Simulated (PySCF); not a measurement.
EPR parameters of C7H8N

Compound: C7H8N (doublet state).
Geometry (GFN2-xTB, Å), atoms numbered from 1 in this order:
```
atom  x, y, z in Å
C1     3.0707   -0.5660    0.7326
C2     2.0322   -0.2920    0.2053
C3     0.7667    0.0506   -0.4250
C4     0.6028    1.5221   -0.5762
C5    -0.4273    2.0158    0.0623
C6    -1.1783    0.8839    0.7265
N7    -0.3610   -0.3044    0.4592
C8    -1.0956   -1.4799    0.0843
H9     3.9820   -0.8110    1.1911
H10    0.7051   -0.4688   -1.3957
H11   -0.7634    3.0332    0.1125
H12   -1.3010    1.0126    1.8087
H13   -2.1747    0.8041    0.2688
H14   -1.8278   -1.6955    0.8633
H15   -1.6296   -1.3730   -0.8743
H16   -0.4084   -2.3228    0.0126
```

The hyperfine couplings belong to this conformer and change with its torsions.

As a line formula: `C#C[C@@H]1[C]=CCN1C` [radical].

Computed with PySCF, UKS B3LYP, pcH-1 on C H N, non-relativistic, mean-field spin-orbit, GIAO. Geometry: GFN2-xTB; no solvent, vibrations or thermal averaging. Couplings are sensitive to structure, and on GFN2-xTB geometries they can be far from those on DFT ones. The SCF solution wasn't tested for stability.

```
g1, g2, g3                      : 2.00184, 2.00215, 2.00252
g_iso                           : 2.00217
Form of g                       : rhombic: the two nearest values differ by 45 % of g3 − g1
⟨S²⟩                            : 0.7596 (exact 0.7500)
HOMO–LUMO gap, α and β orbitals : 6.13, 3.17 eV
Total energy                    : -326.12905 Eh
```

Hyperfine couplings atom by atom, in mT; T1 to T3 are the principal values of the dipolar part; ρ(0) is the spin density at the nucleus (MHz turned into mT with g_iso):

| atom | isotope | a_iso | T1 | T2 | T3 | Mulliken spin population | ρ(0) (bohr⁻³) |
| --- | --- | --- | --- | --- | --- | --- | --- |
| C1 | 13C | 0.00 | -0.04 | 0.00 | 0.04 | 0.00 | 0.0000 |
| C2 | 13C | 0.06 | -0.05 | -0.03 | 0.08 | 0.01 | 0.0014 |
| C3 | 13C | 1.67 | -0.26 | -0.23 | 0.49 | -0.01 | 0.0416 |
| C4 | 13C | 15.84 | -2.75 | -1.98 | 4.73 | 0.99 | 0.3949 |
| C5 | 13C | 0.93 | -0.78 | 0.06 | 0.72 | -0.13 | 0.0232 |
| C6 | 13C | 2.28 | -0.25 | -0.20 | 0.45 | 0.07 | 0.0568 |
| N7 | 14N | 0.13 | -0.14 | -0.12 | 0.26 | 0.05 | 0.0115 |
| C8 | 13C | -0.08 | -0.04 | -0.03 | 0.06 | 0.00 | -0.0020 |
| H9 | 1H | 0.01 | -0.03 | -0.03 | 0.06 | 0.00 | 0.0001 |
| H10 | 1H | 0.41 | -0.26 | -0.18 | 0.44 | 0.00 | 0.0026 |
| H11 | 1H | 1.44 | -0.23 | -0.17 | 0.40 | 0.02 | 0.0091 |
| H12 | 1H | -0.40 | -0.14 | -0.07 | 0.20 | -0.01 | -0.0025 |
| H13 | 1H | -0.11 | -0.14 | -0.05 | 0.18 | 0.00 | -0.0007 |
| H14 | 1H | 0.54 | -0.06 | -0.02 | 0.08 | 0.01 | 0.0034 |
| H15 | 1H | 0.14 | -0.06 | -0.04 | 0.10 | 0.00 | 0.0009 |
| H16 | 1H | -0.02 | -0.06 | -0.04 | 0.09 | 0.00 | -0.0001 |

The Mulliken spin populations are largest on C4 (+0.99), C5 (-0.13) and C6 (+0.07). No atom but C4 exceeds +0.15. The positive populations add up to 1.15 and the negative ones to -0.15, together 2S = 1.

Under fast tumbling the dipolar parts average out, and these isotropic splittings remain: 1 × 1H (H11, I = 1/2, 2 lines) with 1.44 mT, 1 × 1H (H10, I = 1/2, 2 lines) with 0.41 mT, 1 × 1H (H12, I = 1/2, 2 lines) with 0.40 mT, 3 × 1H (H14/H15/H16, I = 1/2, 4 lines) with 0.22 mT, 1 × 14N (N7, I = 1, 3 lines) with 0.13 mT and 1 × 1H (H13, I = 1/2, 2 lines) with 0.11 mT.

Means are taken over nuclei equivalent by connectivity, which assumes that they swap fast. The three 1H nuclei of mean +6.2 MHz run from -0.5 to 15.2 MHz in the frozen geometry.

The 13C coupling of C4 (444.0 MHz) shows only in satellite lines or after enrichment, since that isotope makes up about 1.07 % of natural carbon.

Examples of negative spin density at the nucleus (bohr⁻³): H12 (-0.0025) and C8 (-0.0020).

Time and hardware: the PySCF run behind this (16 atoms in its input) needed 68 s of wall time on one thread of Arm Neoverse V2, with a peak memory of 0.97 GiB. The host was shared with other jobs.
